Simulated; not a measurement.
Start from `FC1=CB1` and change one atom or group to get `FC1=C(Cl)B1`.

PBE0-D4/def2-TZVP geometries, multiplicity 1.

```
                                          property  `FC1=CB1`
    size of the dipole moment (PBE/def2-TZVPP) / D       1.01
  size of the dipole moment (B3LYP/def2-TZVPP) / D       1.10
               HOMO energy (B3LYP/def2-TZVPP) / eV      -8.40
size of the dipole moment (ωB97M-V/def2-TZVPP) / D       1.10
                 LUMO energy (PBE/def2-TZVPP) / eV      -1.32
                HOMO energy (PBE0/def2-TZVPP) / eV      -8.62
```

Problem. Give the same properties after the change, and the shifts. (Best estimate.)

Solution. The program gave:
| property | `FC1=C(Cl)B1` | shift |
| --- | --- | --- |
| size of the dipole moment (PBE/def2-TZVPP) / D | 0.27 | -0.74 |
| size of the dipole moment (B3LYP/def2-TZVPP) / D | 0.47 | -0.63 |
| HOMO energy (B3LYP/def2-TZVPP) / eV | -8.34 | 0.06 |
| size of the dipole moment (ωB97M-V/def2-TZVPP) / D | 0.46 | -0.64 |
| LUMO energy (PBE/def2-TZVPP) / eV | -1.42 | -0.10 |
| HOMO energy (PBE0/def2-TZVPP) / eV | -8.60 | 0.02 |

Dipoles are sizes alone; their direction can turn.

B3LYP here is the variant with VWN-RPA as its local correlation; programs differ in this.

Positive LUMOs are unbound, so they and the gaps depend on the basis.

Wall times of runs on species here (6 atoms): PBE0-D4/def2-TZVPP single point (2 runs), 0.7 to 2.7 s each; B97M-V/def2-TZVPP single point (2 runs), 1.6 to 8.5 s each; PBE0-D4/def2-TZVP relaxation (2 runs), 4.6 to 24 s each; PBE0-D4/def2-TZVP vibrational analysis (2 runs), 20 to 90 s each. They ran on 2 threads of AMD EPYC 9R45 or Arm Neoverse V1. The hosts were shared, and the program was a development build.
